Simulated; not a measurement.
**Molecular dynamics of C2H6AlCl2N**

input.yaml

```yaml
crystal:
  periodic: [false, false, false]
  atoms:
    - { symbol: Al, position_ang: [0.1772, 0.3216, -1.6254] }
    - { symbol: Cl, position_ang: [2.722, 0.5277, -1.1358] }
    - { symbol: "N", position_ang: [-0.5822, -0.0735, -0.0567] }
    - { symbol: C, position_ang: [-0.9449, -1.2127, 0.7584] }
    - { symbol: C, position_ang: [0.3014, 0.8825, 0.5983] }
    - { symbol: H, position_ang: [1.6247, 0.6862, 0.2377] }
    - { symbol: Cl, position_ang: [-0.3738, 0.5984, -3.5395] }
    - { symbol: H, position_ang: [-1.5659, -0.8638, 1.5906] }
    - { symbol: H, position_ang: [-1.5245, -1.9173, 0.1641] }
    - { symbol: H, position_ang: [-0.0764, -1.7321, 1.1735] }
    - { symbol: H, position_ang: [0.1631, 0.9029, 1.6765] }
    - { symbol: H, position_ang: [0.0794, 1.8801, 0.1584] }
magnetization:
  spin_polarized: true
basis:
  gaussian: { orbitals: STO-3G }
hamiltonian:
  xc: cam_b3lyp
  dispersion: d4
md:
  timestep: 0.5
  n_steps: 150
  ensemble: nve
  temperature: 300.0
  initial_velocities: maxwell_boltzmann
  seed: 102919
```

Command:

```bash
$ dft run input.yaml --threads 1 --pin off --max-ram 2048MiB --backend cpu --events-out ev --progress --plain --runs-dir out
```

It starts from a rough guess of a transition structure, not a stationary point.

Output, in part (step lines, the closing report, with atoms numbered from 0):

```
md step     0: t =     0.00 fs  T =   300.0 K  F+E_penalty+E_count = -34904.93233845 eV  E_kin = 0.387780 eV  conserved = -34904.54455846 eV  (26 SCF iters)
md step     1: t =     0.50 fs  T =   335.1 K  F+E_penalty+E_count = -34904.97788814 eV  E_kin = 0.433214 eV  conserved = -34904.54467383 eV  (31 SCF iters)
md step     2: t =     1.00 fs  T =   413.4 K  F+E_penalty+E_count = -34905.07895622 eV  E_kin = 0.534331 eV  conserved = -34904.54462564 eV  (30 SCF iters)
[... lines left out ...]
Total energy: -34907.19344811 eV, -1282.8156982724 hartree
Atom 0 at     0.695263     0.390499    -1.302563 Å, force    -5.962904    -0.353048    -0.598416 eV/Å
Atom 1 at     2.588263     0.506766    -1.704252 Å, force     3.705463     0.309220    -0.221605 eV/Å
Atom 2 at    -0.193082     0.048085     0.267735 Å, force     1.943795     1.344310    -1.885781 eV/Å
Atom 3 at    -1.153674    -1.079235     0.062018 Å, force     0.383064    -1.342521     0.999750 eV/Å
Atom 4 at    -0.431504     1.021396     1.395217 Å, force    -3.206293     2.721832    -0.007982 eV/Å
Atom 5 at    -0.487757     0.534573     2.389997 Å, force     0.134247    -0.357772    -0.316311 eV/Å
Atom 6 at    -0.339598     0.401693    -3.385343 Å, force     1.116001    -0.108182     3.144803 eV/Å
Atom 7 at    -1.202258    -1.712667     1.034922 Å, force    -0.121391     0.921246    -1.798958 eV/Å
Atom 8 at    -2.184385    -0.791257    -0.246375 Å, force     0.164280     0.111833     0.310599 eV/Å
Atom 9 at    -0.738699    -1.724963    -0.786314 Å, force    -0.578986     0.582110     1.241534 eV/Å
Atom 10 at    -1.510244     1.596877     1.286194 Å, force     2.782647    -1.818100     0.149123 eV/Å
Atom 11 at     0.270616     1.928409     1.544828 Å, force    -0.359922    -2.010930    -1.016755 eV/Å
Dipole moment:    -0.209800     0.019225     0.907572 e Å
```

The steps, from the saved trajectory:

| time (fs) | T (K) | potential energy less start (eV) | conserved less start (meV/atom) |
| --- | --- | --- | --- |
| 0 | 300 | 0.000 | 0.00 |
| 2.5 | 867 | -0.739 | -0.47 |
| 5 | 633 | -0.421 | 0.75 |
| 7.5 | 1422 | -1.463 | -1.09 |
| 10 | 1124 | -1.066 | -0.08 |
| 12.5 | 1683 | -1.791 | -0.23 |
| 15 | 1859 | -2.022 | -0.53 |
| 17.5 | 2397 | -2.728 | -1.50 |
| 20 | 2027 | -2.234 | -0.17 |
| 22.5 | 2174 | -2.425 | -0.16 |
| 25 | 2317 | -2.621 | -1.19 |
| 27.5 | 2047 | -2.273 | -1.19 |
| 30 | 1620 | -1.709 | -0.24 |
| 32.5 | 1585 | -1.660 | 0.03 |
| 35 | 2299 | -2.601 | -1.43 |
| 37.5 | 2231 | -2.506 | -0.84 |
| 40 | 2218 | -2.485 | -0.51 |
| 42.5 | 1701 | -1.810 | 0.01 |
| 45 | 1988 | -2.194 | -1.02 |
| 47.5 | 1412 | -1.439 | -0.13 |
| 50 | 1347 | -1.360 | -0.58 |
| 52.5 | 1076 | -1.003 | 0.03 |
| 55 | 1671 | -1.782 | -0.84 |
| 57.5 | 1613 | -1.700 | -0.22 |
| 60 | 1717 | -1.838 | -0.53 |
| 62.5 | 1598 | -1.678 | -0.03 |
| 65 | 2188 | -2.446 | -0.55 |
| 67.5 | 2370 | -2.682 | -0.53 |
| 70 | 2126 | -2.366 | -0.46 |
| 72.5 | 1857 | -2.014 | -0.12 |
| 75 | 2044 | -2.261 | -0.51 |

The run went to its last step. The conserved energy stayed within 1.8 meV per atom of its start (net change -0.51 meV per atom), so the integration is sound. The kinetic energy rose, since the run started high on the potential surface and went downhill. A run of 0.075 ps of so small a system gives no equilibrium averages. The orbitals were unrestricted but ended closed-shell. Limits of this set-up: minimal basis.

The planned step would form Cl2–H6, Al1–C5 and break Al1–Cl2, C5–H6. These pairs go: Cl2–H6 1.77 → 5.12 Å, Al1–C5 2.30 → 2.99 Å, Al1–Cl2 2.60 → 1.94 Å, C5–H6 1.39 → 1.11 Å. In the last frame they stand as before the step (other bonds may differ from the relaxed reactants and products). It ends as one piece, C2H6AlCl2N. Pairs count as bonded within 1.25 times the sum of covalent radii (0.12 Å more for H–H).

Last frame:

```xyz
12
Properties=species:S:1:pos:R:3
Al 0.695 0.391 -1.303
Cl 2.588 0.507 -1.704
N -0.193 0.048 0.268
C -1.154 -1.079 0.062
C -0.431 1.021 1.395
H -0.488 0.535 2.390
Cl -0.340 0.402 -3.385
H -1.202 -1.713 1.035
H -2.184 -0.791 -0.246
H -0.739 -1.725 -0.786
H -1.510 1.597 1.286
H 0.271 1.928 1.545
```

Time of the run: 13 min on 1 thread of Arm Neoverse V2, on a shared host, peak memory 0.22 GiB.
